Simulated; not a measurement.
A set of 12 reactions (hydrogenolysis), with CCSD(T)/CBS values in kJ/mol:

| reaction | ΔE |
| --- | --- |
| `BO[SiH](C)Br` + H₂ → `BO[SiH2]Br` + CH₄ | -9.6 |
| `C#CCC(=O)O` + H₂ → `CC(=O)O` + `C#C` | -55.0 |
| `[AlH2]/[CH]=C/Cl` + H₂ → `C=[CH][AlH2]` + HCl | -62.1 |
| `FC1([SeH])O[SiH2]1` + H₂ → H₂Se + `FC1O[SiH2]1` | -59.8 |
| `IB1BC1` + H₂ → `B1BC1` + HI | 36.5 |
| `N[SiH](Cl)BF` + H₂ → `N[SiH2]BF` + HCl | 98.0 |
| `F[Si](F)(F)[SiH](Cl)Cl` + H₂ → `Cl[SiH2]Cl` + `F[SiH](F)F` | -43.2 |
| `CC(F)[BH][AlH2]` + H₂ → `FC[BH][AlH2]` + CH₄ | -51.2 |
| `O[SiH2]S[SiH2]Cl` + H₂ → `O[SiH2]S[SiH3]` + HCl | 81.5 |
| `O[SiH2][SiH2][SiH2]F` + H₂ → `O[SiH2][SiH3]` + `F[SiH3]` | -16.9 |
| `[CH3][Al]([GaH2])[Br]` + H₂ → `[CH3][AlH][Br]` + `[GaH3]` | 13.6 |
| `[SiH3][SiH2]OC[S][InH2]` + H₂ → `C[S][InH2]` + `O[SiH2][SiH3]` | -76.0 |

Calculated with an electronic-structure code (gas phase, PBE0-D4/def2-TZVP geometries, no zero-point term in ΔE). CBS: MP2 limit from def2 TZ/QZ plus the TZ coupled-cluster correction, frozen cores. This one scheme is used for every species. Functionals use def2-TZVPP. B3LYP here is the variant with VWN-RPA as its local correlation; programs differ in this. Elements past krypton have def2 core potentials. For Br, Ga, I, In, Se outer-core shells are correlated without core-valence functions, which leaves a few kJ/mol of doubt a bond. Scalar relativity is left out up to krypton. Each species was taken in one conformer, which may not be the lowest. Close contacts that the SMILES don't draw, and that count in the energies: H···B 1.43 Å in `IB1BC1`; H···B 1.43 Å in `B1BC1`; Al···F 2.07 Å in `CC(F)[BH][AlH2]`; Al···F 2.14 Å in `FC[BH][AlH2]`.

(1) Give the mean, mean absolute and largest difference (level minus CCSD(T)/CBS, kJ/mol) for: r2SCAN-D4, PBE0-D4, B3LYP-D4, ωB97X-V, r2SCAN, B3LYP, HF/def2-TZVPP, MP2/def2-TZVPP, CCSD(T)/def2-TZVPP, MP2/def2-QZVPP, SCS-MP2/def2-QZVPP, HF/CBS(def2), MP2/CBS(def2), CCSD/CBS(def2). (Estimate.)

The largest T1 diagnostic in the set is 0.015, for `FC1O[SiH2]1` (customary mark 0.02).

CCSD(T)/CBS is a level of theory with its own doubt, and the functionals carry their triple-zeta basis error, so these figures describe this set and don't rank the functionals.

Answers

(1) Computed: 
| level | mean | mean absolute | largest |
| --- | --- | --- | --- |
| r2SCAN-D4 | 3.4 | 5.1 | 12.1 |
| PBE0-D4 | 1.5 | 4.6 | 13.0 |
| B3LYP-D4 | -0.1 | 3.7 | 9.9 |
| ωB97X-V | -2.5 | 3.5 | -10.4 |
| r2SCAN | 1.5 | 4.7 | -12.1 |
| B3LYP | -12.2 | 12.2 | -39.2 |
| HF/def2-TZVPP | -27.2 | 27.2 | -50.5 |
| MP2/def2-TZVPP | 2.5 | 4.6 | 11.1 |
| CCSD(T)/def2-TZVPP | -3.3 | 3.3 | -6.7 |
| MP2/def2-QZVPP | 4.3 | 5.4 | 12.4 |
| SCS-MP2/def2-QZVPP | -2.2 | 3.9 | -9.2 |
| HF/CBS(def2) | -27.6 | 27.6 | -50.8 |
| MP2/CBS(def2) | 5.9 | 6.0 | 13.6 |
| CCSD/CBS(def2) | -5.5 | 5.5 | -9.8 |

Wall-clock times of runs on species here (2 to 15 atoms): PBE0-D4/def2-TZVPP single point (33 runs), 0.05 to 7.5 s each on 2 to 4 threads, plus one NVIDIA H100 GPU for 2 of the runs; wB97X-V/def2-TZVPP single point (33 runs), 0.15 to 19 s each on 2 to 4 threads, plus one NVIDIA H100 GPU for 2 of the runs; MP2/def2-QZVPP single point (24 runs), 4.3 to 52 s each on 2 to 4 threads, plus one NVIDIA H100 GPU for 4 of the runs; PBE0-D4/def2-TZVP vibrational analysis (28 runs), 0.15 s to 4.6 min each on 2 to 4 threads, plus one NVIDIA H100 GPU for 3 of the runs. They ran on various AMD EPYC, Arm Neoverse and Intel Xeon processors (where recorded). Some hosts and some GPUs were shared, and the program was a development build.
